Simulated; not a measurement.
Ni10+, configuration [Ne] 3p6 3d2 (not the ground configuration). All-electron calculation, Dirac Kohn-Sham, BLYP, spin-unpolarised, spherical densities, point nucleus; open shells fill j = l - 1/2 first. Program: a radial shooting solver on a logarithmic mesh with Libxc functionals.

Radial electron density D(r) = 4 pi r^2 rho(r):

```
   r/bohr * D(r) (the largest magnitude, 37.9, reaches the edge; | marks zero)
 0.004413 |    *
 0.004976 |     *
 0.005566 |      *
 0.006225 |       *
 0.006963 |         *
 0.007788 |          *
 0.008711 |            *
 0.009822 |               *
  0.01099 |                  *
  0.01229 |                     *
  0.01374 |                        *
  0.01537 |                           *
   0.0172 |                               *
  0.01939 |                                   *
  0.02169 |                                      *
  0.02426 |                                         *
  0.02713 |                                            *
  0.03035 |                                              *
  0.03421 |                                                *
  0.03827 |                                                *
   0.0428 |                                                *
  0.04788 |                                               *
  0.05355 |                                             *
   0.0599 |                                          *
  0.06753 |                                        *
  0.07554 |                                       *
  0.08449 |                                       *
   0.0945 |                                        *
   0.1057 |                                           *
   0.1182 |                                              *
   0.1333 |                                                  *
   0.1491 |                                                     *
   0.1668 |                                                      *
   0.1865 |                                                     *
   0.2086 |                                                 *
   0.2352 |                                           *
   0.2631 |                                    *
   0.2943 |                             *
   0.3292 |                       *
   0.3682 |                    *
   0.4118 |                  *
   0.4643 |                   *
   0.5194 |                    *
   0.5809 |                    *
   0.6498 |                   *
   0.7268 |                *
   0.8129 |            *
   0.9166 |        *
    1.025 |     *
    1.147 |  *
    1.283 | *
    1.435 |*
    1.605 *
    1.809 *
    2.024 *
    2.263 *
```

D(r) has 3 maxima, at r = 0.0383, 0.168, 0.563 bohr, and minima at 0.0812, 0.422 bohr, inside which lie 2.10, 10.82 electrons.

Run time: the run behind this needed 0.11 s of wall time on one thread of Arm Neoverse N1. The host was shared with other jobs, which can slow a run.
